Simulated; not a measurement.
Reaction (redistribution): `C[NH][Al]([F])[Br]` + `[CH3][Sn]([F])([F])[Cl]` → `C[NH][Al]([F])[Cl]` + `[CH3][Sn]([F])([F])[Br]`

Isolated molecules relaxed with PBE0-D4/def2-TZVP; ΔE leaves out vibrations. CBS: MP2 limit from def2 TZ/QZ plus the TZ coupled-cluster correction, frozen cores. DFT in def2-TZVPP. Elements past krypton have def2 core potentials. For Br, Sn outer-core shells are correlated without core-valence functions, which leaves a few kJ/mol of doubt a bond. Scalar relativity is left out up to krypton. One conformer a species, not always the lowest.

```
          level  ΔE (kcal/mol)
           PBE0           -3.3
    HF/def2-SVP           -3.3
 MP2/def2-TZVPP           -3.1
CCSD/def2-TZVPP           -3.1
```

Task: What does CCSD(T)/CBS give? (An estimate is asked.)

Result: Computed: -3.5 kcal/mol. The listed levels differ from it by 0.2, 0.2, 0.4, 0.4 kcal/mol.

Largest T1 diagnostic among the species: 0.013.

Leaving LDA and LC-ωPBE aside and taking each functional with its dispersion term where it has one, the values, not all of them listed here, spread over 0.7 kcal/mol, from BLYP-D4 to PBE-QIDH.

CCSD(T)/CBS has its own doubt, a few kJ/mol and more with outer-core shells, so smaller differences from it don't rank the levels.

Wall times of runs on species here (8 to 9 atoms): BLYP-D4/def2-TZVPP single point (4 runs), 1.4 to 2.5 s each on 2 to 4 threads; PBE0-D4/def2-TZVP vibrational analysis (3 runs), 91 s to 3 min each on 4 threads. They ran on various AMD EPYC and Arm Neoverse processors. The hosts were shared, and the program was a development build.
